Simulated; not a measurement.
Compare A (`BCS[SiH](F)Cl`) with its isomer B (`FB(CCl)[SiH2]S`).

Calculated with an electronic-structure code (gas phase, PBE0-D4/def2-TZVP geometries, no zero-point term in ΔE). CCSD(T)/CBS is the MP2 limit (def2-TZVPP, def2-QZVPP) plus CCSD(T) − MP2 in def2-TZVPP, frozen cores. Functionals use def2-TZVPP. B3LYP here is the variant with VWN-RPA as its local correlation; programs differ in this. Each species was taken in one conformer, which may not be the lowest. Close contacts that the SMILES don't draw, and that count in the energies: S···B 2.11 Å in `BCS[SiH](F)Cl`.

A:

Z-matrix (Å, degrees):
```
B
S 1 2.110
C 1 1.549 2 58.7
H 1 1.203 2 107.5 3 112.6
H 1 1.193 2 108.8 3 -115.6
Si 2 2.140 1 90.3 3 -108.0
H 3 1.085 1 122.6 2 105.7
H 3 1.087 1 120.1 2 -100.1
F 6 1.589 2 104.6 1 -172.8
Cl 6 2.031 2 112.0 1 70.2
H 6 1.468 2 113.7 1 -56.0
```

B:

```xyz
11

F     1.186    0.431    1.958
B     0.356    0.238    0.941
C    -0.986   -0.531    1.220
Cl   -0.388   -2.138    0.653
Si    0.896    0.860   -0.921
S    -0.576    0.317   -2.383
H    -1.834   -0.266    0.593
H    -1.276   -0.636    2.264
H     2.252    0.368   -1.285
H     0.919    2.348   -0.967
H    -0.550   -0.991   -2.072
```

**Question.** Which isomer does CCSD(T)/CBS put lower? Give the gap. (Best estimate.)

**Answer.** The calculation gave: A, by 154.7 kJ/mol.

**Question.** Give E(B) − E(A) in kJ/mol with r2SCAN-D4, PBE-D4, CCSD(T)/def2-TZVPP, CCSD/def2-TZVPP, B3LYP, MP2/def2-TZVPP, PBE0-D4. (Estimate.)

**Answer.** Computed: r2SCAN-D4 154.2, PBE-D4 142.0, CCSD(T)/def2-TZVPP 146.2, CCSD/def2-TZVPP 141.8, B3LYP 134.7, MP2/def2-TZVPP 168.4, PBE0-D4 146.2. None reverses the order clearly.

Largest T1 diagnostic: 0.013.

The D4 term adds +5.5 kJ/mol with B3LYP and +2.4 kJ/mol with PBE0; it sums over pairs of atoms, weighted by their polarisabilities, and B3LYP, whose exchange is more repulsive, gets the larger term. From PBE to PBE0 (25 % exact exchange), in def2-TZVPP and without D4, E(B) − E(A) moves by +5.0 kJ/mol.

Wall-clock times of runs on species here (11 atoms): PBE-D4/def2-TZVPP single point (2 runs), 3 to 4.1 s each; PBE0-D4/def2-TZVPP single point (2 runs), 4.3 to 6 s each; r2SCAN-D4/def2-TZVPP single point (2 runs), 6.5 to 8.5 s each; PBE0-D4/def2-TZVP relaxation (2 runs), 48 to 53 s each; PBE0-D4/def2-TZVP vibrational analysis, 4.2 min; CCSD(T)/def2-TZVPP single point (2 runs), 4.5 to 6.4 min each. They ran on 4 threads of Arm Neoverse V1 or Arm Neoverse V2. The hosts were shared with other jobs. The program was a development build.
